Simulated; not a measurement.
The astatine anion At-, [Rn], held by a Watson sphere: a shell of charge +0.79 at radius R that stands for the Madelung well of a crystal (potential energy -0.79/R inside, -0.79/r outside, in hartree with lengths in bohr). Calculated with a radial shooting solver on a logarithmic mesh with Libxc functionals: scalar-relativistic Kohn-Sham, PBE, spin-polarised, spherical densities, finite nucleus; Fermi nuclear charge, rms radius of each element as measured or else 0.836 A^(1/3) + 0.57 fm. Response by self-consistent Sternheimer equations with the Hartree and adiabatic LDA kernel, the relativistic mass of each level held fixed and spin-orbit coupling left out. The sphere does not respond.

R (bohr)	e(5d) (eV)	e(6s) (eV)	e(6p) (eV)	<r> 6p (bohr)	sum of <r^2> (bohr^2)	X-ray form factor at sin(theta)/lambda = 0.3 1/angstrom	alpha (bohr^3)
3.33	-37.120	-17.284	-5.162	2.741	89.06	63.674	57.15
3.59	-36.968	-17.081	-4.981	2.762	90.00	63.682	60.33
3.8	-36.846	-16.924	-4.834	2.777	90.68	63.687	62.91
4.18	-36.624	-16.656	-4.570	2.801	91.77	63.693	67.50
4.62	-36.371	-16.368	-4.277	2.821	92.80	63.696	72.55
4.72	-36.314	-16.305	-4.213	2.825	93.00	63.697	73.64
4.8	-36.269	-16.256	-4.163	2.828	93.15	63.697	74.50
5.3	-35.998	-15.965	-3.864	2.843	93.97	63.699	79.52
6.3	-35.516	-15.465	-3.352	2.862	95.06	63.700	87.69

Run times: 9 timed runs behind this took 0.39 to 0.44 s of wall time each (median 0.4 s), on one thread (processor not recorded).
